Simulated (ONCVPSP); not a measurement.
**Lr (Z = 103) ONCV: all-electron and pseudo phase curves**

Lr, optimised norm-conserving Vanderbilt (ONCV), made with ONCVPSP 4.0.1 (LDA (Perdew-Wang 92), scalar-relativistic). Core [Xe] 4f14 5d10, reference 5f14 6s2 6p6 7s2 (charge +1). Waves: 6s+7s: rc 2.15 bohr, ncon 5, nbas 9, qcut 4.9 1/bohr, 3 projectors, debl 0.6 Ha; 6p: rc 1.70 bohr, ncon 4, nbas 8, qcut 4.2 1/bohr, 2 projectors, debl 2 Ha; d scattering state at 0.08 Ha: rc 2.30 bohr, ncon 4, nbas 8, qcut 3.6 1/bohr, 2 projectors, debl 2.2 Ha; 5f: rc 1.40 bohr, ncon 4, nbas 8, qcut 12.9 1/bohr, 2 projectors, debl 3 Ha. Local part: polynomial inside 1.30 bohr (lpopt 4, dvloc0 -1 Ha). Core correction: polynomial model core, fcfact 0.2.

In the d channel the program set the typed energies aside and used 0.050, 2.250 Ha.

The phase is arctan(r·R′/R) of the radial function R(r), unwrapped; energies in Ha, scanned from -4 to 5 Ha. A pole is an energy at which the radial function vanishes at the test radius. The pseudo phase is shifted by a multiple of π to meet the all-electron one at the reference energy, and phase errors are pseudo minus all-electron; the curves can meet again beyond the range given. Levels narrower than the energy grid can be missing from the lists of poles.

For each channel, where are the poles, and over which energies does the pseudopotential scatter like the atom?

| channel | radius (bohr) | reference energy (Ha) | poles, all-electron | poles, pseudo | unbroken range about the reference energy with phases within 0.05 rad | phase error 1 Ha above the reference energy (rad) |
| --- | --- | --- | --- | --- | --- | --- |
| s | 2.18 | -0.43 | -2.81, 2.85 | -2.81, 2.85 | the whole range | +0.000 |
| p | 1.73 | -1.40 | 0.16 | 0.16 | below 3.7 | -0.000 |
| d | 2.33 | 0.05 | 0.69 | 0.69 | the whole range | -0.000 |
| f | 1.42 | -0.73 | 0.08 | 0.08 | the whole range | +0.000 |

Phases in the f channel:

```csv
E (Ha),all-electron,pseudo
-3.98,1.209,1.209
-3.74,1.189,1.189
-3.50,1.164,1.164
-3.26,1.134,1.134
-3.02,1.097,1.097
-2.78,1.050,1.050
-2.54,0.986,0.986
-2.30,0.896,0.896
-2.06,0.762,0.762
-1.82,0.547,0.547
-1.58,0.190,0.191
-1.34,-0.319,-0.318
-1.10,-0.796,-0.796
-0.86,-1.109,-1.109
-0.62,-1.300,-1.300
-0.38,-1.423,-1.423
-0.14,-1.510,-1.510
0.10,-1.576,-1.576
0.34,-1.629,-1.629
0.58,-1.675,-1.675
0.82,-1.716,-1.716
1.06,-1.756,-1.756
1.30,-1.795,-1.795
1.54,-1.835,-1.835
1.78,-1.878,-1.878
2.02,-1.926,-1.926
2.26,-1.981,-1.981
2.50,-2.046,-2.046
2.74,-2.124,-2.124
2.98,-2.224,-2.223
3.22,-2.351,-2.351
3.46,-2.518,-2.517
3.70,-2.735,-2.733
3.94,-2.999,-2.996
4.18,-3.286,-3.282
4.42,-3.556,-3.552
4.66,-3.780,-3.775
4.90,-3.952,-3.948
```

The ONCVPSP run behind this took 5.6 s of wall time on one thread (processor not recorded).
